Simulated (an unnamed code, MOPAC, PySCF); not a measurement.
Lewis adduct: BFH2 (SMILES BF) (first 4 atoms) with NH3 (SMILES N); geometry from B3LYP-D3(BJ)/def2-TZVP, rigid monomers moved along the line of their centres of mass till B1···N5 is 1.52 Å.
(charge 0, multiplicity 1):
```tsv
atom	x (Å)	y (Å)	z (Å)
B	-0.1265	-0.3731	1.4373
F	0.9369	0.3792	0.9221
H	-1.2210	0.0935	1.2095
H	-0.0257	-1.5662	1.2531
N	0.0908	-0.1772	2.9308
H	0.0406	0.8063	3.1849
H	0.9980	-0.5328	3.2217
H	-0.6335	-0.6812	3.4344
```

Counterpoise-corrected where a basis set is named; no monomer relaxation. Rows marked so take none.

Cores are frozen in the correlated methods. CBS(a, b) extrapolates the correlation energy as X⁻³ and adds the Hartree–Fock energy of set b. Rows in 3-21G, 6-31G* carry no dispersion term and start afresh at each structure (6-31G* with six Cartesian d functions). MP2/6-31G* freezes PySCF's default core. The state reached by AM1, PM3, PM6, PM7 isn't checked; PM7 holds dispersion and hydrogen-bond terms.

The values were computed with the unnamed code (Gaussian basis) for Hartree–Fock, density functionals and correlated methods; MOPAC for AM1, PM3, PM6, PM7 (differences of heats of formation); PySCF for 3-21G rows, 6-31G* rows, the dispersion terms. Each number belongs to the level named beside it.

Other levels give for the interaction energy: PBE/def2-TZVPPD -1424.5; B3LYP/def2-TZVPPD -1315.8; B3LYP-D3(BJ)/def2-TZVPPD -1405.2; wB97M-V/def2-TZVPPD -1468.8; MP2/CBS(aug-cc-pVDZ, aug-cc-pVTZ) + ΔCCSD(T)/aug-cc-pVDZ -1423.1 meV.

What do these common cheap choices give for the same quantity: AM1, PM3, PM6, PM7, B3LYP/3-21G (no counterpoise), B3LYP/6-31G*, M06-2X/6-31G* (no counterpoise), MP2/6-31G*?

AM1 -1525.6; PM3 -2591.4; PM6 -1803.4; PM7 -1301.8; B3LYP/3-21G (no counterpoise) -1920.4; B3LYP/6-31G* -1235.9; M06-2X/6-31G* (no counterpoise) -1655.3; MP2/6-31G* -1188.1 meV. They span -2591.4 to -1188.1 meV.

The unnamed code is a quantum-chemistry and plane-wave program.
